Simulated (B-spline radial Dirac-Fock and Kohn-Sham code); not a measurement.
**Electron momentum distribution of U²⁰⁺: Compton profiles**

System: the U²⁰⁺ ion in the configuration 1s2 2s2 2p6 3s2 3p6 3d10 4s2 4p6 4d10 4f14 5s2 5p6 5d4.

The computed values come from a radial atomic solver: the impulse approximation on relativistic Hartree-Fock (Dirac-Fock) wave functions, averaged over the configuration. pz is in atomic units of momentum; subshell profiles are per electron, for a selection of subshells; open shells are spread over both j values by their weights.

| pz | J total | J 3d5/2 | J 4f5/2 | J 5p1/2 | J 5d5/2 |
| --- | --- | --- | --- | --- | --- |
| 0 | 4.546 | 0.0252 | 0.0465 | 0.145 | 0.127 |
| 0.29 | 4.534 | 0.0252 | 0.0465 | 0.145 | 0.127 |
| 0.42 | 4.521 | 0.0252 | 0.0465 | 0.145 | 0.127 |
| 0.59 | 4.496 | 0.0252 | 0.0465 | 0.145 | 0.127 |
| 0.85 | 4.440 | 0.0252 | 0.0465 | 0.143 | 0.127 |
| 1.2 | 4.329 | 0.0252 | 0.0465 | 0.139 | 0.127 |
| 1.7 | 4.099 | 0.0252 | 0.0465 | 0.127 | 0.123 |
| 2.5 | 3.598 | 0.0252 | 0.0465 | 0.0913 | 0.104 |
| 3.5 | 2.959 | 0.0252 | 0.0462 | 0.0435 | 0.0616 |
| 5 | 2.331 | 0.0251 | 0.0444 | 0.0140 | 0.0160 |
| 7.2 | 1.708 | 0.0247 | 0.0367 | 0.0115 | 0.00740 |
| 10 | 1.075 | 0.0232 | 0.0229 | 0.00397 | 0.00457 |
| 15 | 0.5361 | 0.0174 | 0.00700 | 0.00124 | 0.000668 |
| 21 | 0.2769 | 0.00936 | 0.00146 | 0.000666 | 0.000509 |
| 30 | 0.1234 | 0.00281 | 0.000155 | 9.90e-05 | 0.000231 |
| 43 | 0.04905 | 0.000451 | 9.51e-06 | 6.99e-05 | 4.04e-05 |
| 61 | 0.01873 | 4.58e-05 | < 1e-6 | 3.51e-05 | 4.06e-06 |
| 87 | 0.006936 | 3.10e-06 | < 1e-6 | 9.25e-06 | < 1e-6 |

J(0) = 4.546. The 5p3/2 subshell gives the largest part, 14 %.

Mean momentum ⟨p⟩ by subshell (a.u.): 1s1/2 111, 2s1/2 39.6, 2p1/2 51.3, 2p3/2 41.3, 3s1/2 19.6, 3p1/2 23.3, 3p3/2 20.4, 3d3/2 24.5, 3d5/2 23.5, 4s1/2 10.5, 4p1/2 11.8, 4p3/2 10.6, 4d3/2 11.9, 4d5/2 11.6, 4f5/2 12.7, 4f7/2 12.5, 5s1/2 5.54, 5p1/2 6.01, 5p3/2 5.52, 5d3/2 5.87, 5d5/2 5.73.
